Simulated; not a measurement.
Reactions of `[OH][Mg][OH]`.

Computed with an electronic-structure code on PBE0-D4/def2-TZVP structures; ΔE is electronic, products minus reactants. CBS: MP2 limit from def2 TZ/QZ plus the TZ coupled-cluster correction, frozen cores. This one scheme is used for every species, atoms too. DFT in def2-TZVPP. B3LYP here is the variant with VWN-RPA as its local correlation; programs differ in this. Open shells (•) are unrestricted, without spin–orbit coupling. Spin–orbit coupling would lower the free atoms: a little for O. Bonds to Mg are less sure, by a few kJ/mol each and by 10 to 20 or more in all where they break to atoms, as the def2 sets lack core-valence functions. Each species was taken in one conformer, which may not be the lowest.

```
                                                            reaction  PBE-D4 (eV)  B3LYP-D4 (eV)  B2PLYP (eV)  HF/CBS(def2) (eV)
                `[OH][Mg][OH]` + `C#CCOC` → `C[O][Mg][OH]` + `C#CCO`         0.12           0.12         0.13               0.08
                        `[OH][Mg][OH]` + NH₃ → `[NH2][Mg][OH]` + H₂O         0.61           0.65         0.66               0.71
                            `[OH][Mg][OH]` → 2 H• + Mg (atom) + 2 O•        17.39          17.01        16.99              11.44
              `[OH][Mg][OH]` + `O[SiH3]` → `[OH][Mg][O][SiH3]` + H₂O        -0.35          -0.37        -0.37              -0.44
`[OH][Mg][OH]` + `[SiH3]N[SiH3]` → `[OH][Mg][N]([SiH3])[SiH3]` + H₂O         0.20           0.28         0.30               0.34
                       `[OH][Mg][OH]` + CH₃OH → `C[O][Mg][OH]` + H₂O         0.01           0.01         0.02               0.01
                         `[OH][Mg][OH]` + HCl → `[OH][Mg][Cl]` + H₂O        -0.86          -0.85        -0.85              -1.03
                         `[OH][Mg][OH]` + H₂S → `[OH][Mg][SH]` + H₂O        -0.22          -0.14        -0.13              -0.19
                    `[OH][Mg][OH]` + `CNC` → `C[N](C)[Mg][OH]` + H₂O         0.72           0.79         0.82               0.95
                       `[OH][Mg][OH]` + CH₃SH → `C[S][Mg][OH]` + H₂O        -0.03           0.05         0.08               0.06
```

Task: Give the CCSD(T)/CBS values in the same order. (Estimate.)

Result: The calculation gave: 0.15, 0.64, 17.54, -0.44, 0.17, -0.01, -0.87, -0.18, 0.75, 0.02 eV.

Largest T1 diagnostic: 0.012, for `C#CCO`.

Wall-clock times of runs on species here (2 to 12 atoms): PBE0-D4/def2-TZVPP single point (20 runs), 0.2 to 13 s each on 2 to 4 threads; PBE-D4/def2-TZVPP single point (20 runs), 0.2 to 14 s each on 2 to 4 threads; B3LYP-D4/def2-TZVPP single point (20 runs), 0.25 to 23 s each on 2 to 4 threads; CCSD(T)/def2-TZVPP single point (20 runs), 0.25 s to 15 min each on 2 to 4 threads, plus one NVIDIA H100 GPU for 2 of the runs; PBE0-D4/def2-TZVP relaxation (20 runs), 0.6 s to 2.5 min each on 2 to 4 threads; PBE0-D4/def2-TZVP vibrational analysis (20 runs), 0.8 s to 11 min each on 2 to 4 threads. They ran on various AMD EPYC, Arm Neoverse and Intel Xeon processors (where recorded). Some hosts and some GPUs were shared, so the times are rough. The program was a development build.
